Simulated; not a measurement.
All-electron atom: Sg XCI in [Ne] 3s2 3p4.

Method: scalar-relativistic Kohn-Sham, SCAN, spin-polarised, spherical densities, finite nucleus; open shells are filled with parallel spins first (spin-orbit coupling, left out, can overturn this in heavy ions); meta-GGA in the generalised Kohn-Sham scheme; Fermi nuclear charge, rms radius 5.97 fm (estimated from 0.836 A^(1/3) + 0.57 fm); computed with a radial shooting solver on a logarithmic mesh with Libxc functionals.

Energy parts (eV):
total: -785186.84
kinetic: 1066388.29
electron-nucleus: -1900419.07
Hartree: 56353.29
exchange-correlation: -7509.36

Orbitals (lengths in bohr, moments of r in powers of bohr; r(90%) holds 90 % of the orbital's charge):
| orbital | occ. | eigenvalue (eV) | <r^2> | r(90%) | <1/r> |
|---|---|---|---|---|---|
| 1s up | 1 | -175045.3 | 0.0001700 | 0.0205 | 163.3 |
| 1s down | 1 | -175032.3 | 0.0001700 | 0.0205 | 163.3 |
| 2s up | 1 | -41800.38 | 0.002450 | 0.0712 | 38.91 |
| 2s down | 1 | -41791.38 | 0.002450 | 0.0712 | 38.90 |
| 2p up | 3 | -34536.69 | 0.002392 | 0.0724 | 29.37 |
| 2p down | 3 | -34523.30 | 0.002392 | 0.0724 | 29.36 |
| 3s up | 1 | -16531.71 | 0.01444 | 0.164 | 14.90 |
| 3s down | 1 | -16486.83 | 0.01446 | 0.165 | 14.89 |
| 3p up | 3 | -14466.26 | 0.01595 | 0.175 | 12.28 |
| 3p down | 1 | -14422.10 | 0.01597 | 0.175 | 12.27 |

The highest occupied level is 3p down at -14422.1 eV. The spin density at the nucleus is 227.3 e/bohr^3 (1s -834.3, 2s 927.1, 3s 134.5). Spin moment in Bohr magnetons: 2.

Cost: the run behind this took 0.14 s of wall time on one thread (processor not recorded).
